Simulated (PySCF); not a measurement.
Geometries of 2 isomers of C3H7FOSi, from PBE0-D3(BJ)/def2-SVP geometry optimisation, gas phase in PySCF. One conformer each, no zero-point energy, no frequencies.

Question: Which isomer lies lower at this level?
A.
```xyz
13
angstrom
C      1.948    0.242   -0.647
O      1.181   -0.027    0.495
C     -0.139    0.354    0.357
Si    -1.602   -0.312    1.329
C     -1.097   -0.473   -0.477
F     -1.698    0.108   -1.552
H      1.561   -0.284   -1.540
H      2.972   -0.102   -0.450
H      1.974    1.325   -0.874
H     -0.295    1.433    0.155
H     -2.595    0.700    1.766
H     -1.506   -1.534    2.165
H     -0.698   -1.471   -0.717
```
B.
```xyz
13
angstrom
F      0.030   -0.768   -1.853
C      0.047   -0.982   -0.478
C     -1.085   -0.198    0.169
C     -0.657    1.269    0.235
O      0.693    1.323    0.659
Si     1.555   -0.065    0.266
H     -0.042   -2.065   -0.296
H     -2.030   -0.337   -0.382
H     -1.232   -0.582    1.194
H     -0.758    1.738   -0.762
H     -1.276    1.845    0.940
H      2.631    0.187   -0.731
H      2.128   -0.695    1.492
```

Answer: B. That is `F[C@@H]1CCO[SiH2]1`, 64.2 kcal/mol below the other.

| SMILES | atoms numbered as above | E (Eh) | relative (kcal/mol) | relative (kJ/mol) | dipole (D) |
| --- | --- | --- | --- | --- | --- |
| F[C@@H]1CCO[SiH2]1 | [F:1][C@@H:2]1[CH2:3][CH2:4][O:5][SiH2:6]1 | -582.36459 | 0.0 | 0.0 | 1.76 |
| CO[C@@H]1[SiH2][C@H]1F | [CH3:1][O:2][C@@H:3]1[SiH2:4][C@H:5]1[F:6] | -582.26226 | 64.2 | 268.7 | 0.54 |

As drawn, the lower has an Si–O bond, which the higher lacks; the higher has a three-membered ring, which the lower lacks.

Run times: of two timed runs behind this (PBE0-D3(BJ)/def2-SVP geometry optimisation; inputs of 13 atoms), the shorter took 52 s of wall time and the longer 1.7 min, on one thread of Arm Neoverse N1 or Arm Neoverse V1. The hosts were shared with other jobs.
